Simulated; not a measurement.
Reactions of C4H7F (`CC=CCF`).

Calculated with an electronic-structure code (gas phase, PBE0-D4/def2-TZVP geometries, no zero-point term in ΔE). CCSD(T)/CBS adds triple-zeta CCSD(T) − MP2 to the extrapolated MP2 energy (def2 sets, frozen cores). This one scheme is used for every species. Double bonds are as drawn, so ΔE can hold a change between cis and trans. DFT in def2-TZVPP. Triplets are unrestricted, without spin–orbit coupling. For Ga outer-core shells are correlated without core-valence functions, which leaves a few kJ/mol of doubt a bond. Scalar relativity is left out up to krypton. Each species was taken in one conformer, which may not be the lowest.

| reaction | ωB97M-V (kJ/mol) | PBE0-D4 (kJ/mol) |
| --- | --- | --- |
| `C/C=C/CF` + `O[SiH2]CS` → `CSC[SiH2]O` + `C=CCF` | 15 | 16 |
| `C/C=C/CF` + NH₃ → `C/C=C/N` + `CF` | 28 | 23 |
| `C/C=C/CF` + `[SH][GaH2]` → `C/C=[CH]\[GaH][SH]` + `CF` | -13 | -15 |
| `C/C=C/CF` → `CC(C)=CF` | -16 | -17 |
| `C/C=C/CF` → `C=CCF` + `[CH2]` (triplet) | 448 | 446 |
| `C/C=C/CF` + `OC(F)(F)F` → `FCOC(F)(F)F` + `C=CC` | 31 | 35 |
| `C/C=C/CF` → `C=CCCF` | 6 | 9 |
| `C/C=C/CF` + `C=N` → `C=N/C=C/CF` + CH₄ | -10 | -17 |

Problem. Give the CCSD(T)/CBS values in the same order. (Best estimate.)

Solution. The program gave: 14, 31, -23, -14, 445, 33, 4, -10 kJ/mol.

Largest T1 diagnostic: 0.013, for `[SH][GaH2]`.

Wall times of runs on species here (3 to 13 atoms): PBE0-D4/def2-TZVPP single point (18 runs), 0.25 to 9 s each; PBE0-D4/def2-TZVP vibrational analysis (15 runs), 1.7 s to 3.4 min each. They ran on 2 to 4 threads of various AMD EPYC, Arm Neoverse and Intel Xeon processors (where recorded). Some hosts were shared, and the program was a development build.
